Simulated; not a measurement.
Values are calculated unless marked as measured or tabulated.
Isoelectronic series with 6 electrons, each ion in its NIST ground configuration. Code: a radial shooting solver on a logarithmic mesh with Libxc functionals. Model: Dirac Kohn-Sham, BLYP, spin-unpolarised, spherical densities, finite nucleus; open shells are shared between the two j in proportion to 2j + 1; Fermi nuclear charge, rms radius of each element as measured or else 0.836 A^(1/3) + 0.57 fm. Total energies (hartree) and orbital eigenvalues (eV):

ion    configuration  E (hartree)      2p3/2      2p1/2
Ho61+   [He] 2s2 2p2   -6942.4007  -13595.14  -14542.57
Tm63+   [He] 2s2 2p2   -7401.7237  -14485.88  -15566.94
Lu65+   [He] 2s2 2p2   -7879.1716  -15406.05  -16635.76
Ta67+   [He] 2s2 2p2   -8375.4294  -16355.80  -17750.58
Re69+   [He] 2s2 2p2   -8890.9608  -17335.27  -18913.06
Ir71+   [He] 2s2 2p2   -9426.3912  -18344.64  -20125.04
Au73+   [He] 2s2 2p2   -9982.3971  -19384.07  -21388.47
Tl75+   [He] 2s2 2p2  -10559.6939  -20453.74  -22705.53
Bi77+   [He] 2s2 2p2  -11159.0579  -21553.82  -24078.56
At79+   [He] 2s2 2p2  -11781.4058  -22684.50  -25510.16
Fr81+   [He] 2s2 2p2  -12427.2612  -23845.99  -27003.10

Time and hardware: 11 timed runs behind this took 0.02 to 0.03 s of wall time each (median 0.03 s), on one thread (processor not recorded).
